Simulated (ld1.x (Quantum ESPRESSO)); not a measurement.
# Pseudopotential generation for praseodymium (Pr): RRKJ, PW91, scalar-relativistic.

| Property | Result |
| --- | --- |
| Element | Pr (Z = 59) |
| Generator | ld1.x (Quantum ESPRESSO) 7.5 |
| Type | norm-conserving RRKJ (Kleinman–Bylander form) |
| Functional | PW91 |
| Relativity | scalar-relativistic |
| Frozen core | [Kr] 4d10 4f2 |
| Valence charge | 11 |
| Reference configuration | 5s2 5p6 5d1 6s1.5 6p0.5 |
| Partial waves | 5s (bound): rc 1.60 bohr; 5p (bound): rc 2.80 bohr; 5d (bound): rc 3.30 bohr |
| Local potential | all-electron potential smoothed inside 2.85 bohr (lloc = -1) |
| Core correction | none |

Occupied shells without a wave of their own: 6p, 6s. They enter only through the test configuration that unscreens the potential.

All-electron outer shells of the reference configuration (PW91, scalar-relativistic, ld1.x):

```csv
shell,level (eV),outermost node (bohr),outermost maximum (bohr)
4d,-117.52,0.30,0.64
5s,-42.82,0.73,1.33
5p,-24.60,0.79,1.51
4f,-6.87,–,0.68
6s,-4.19,1.77,3.66
5d,-3.51,0.90,2.11
6p,-1.64,2.10,4.76
```

Q: Does this generation succeed?

A: No. ld1.x (Quantum ESPRESSO) 7.5 stopped with "compute_chi: n is too large": the Bessel-function wave could not be built (negative determinant in compute_phi), and the routine for χ then failed on it.

The run behind this lasted 0.77 s of wall time on one thread (processor not recorded).
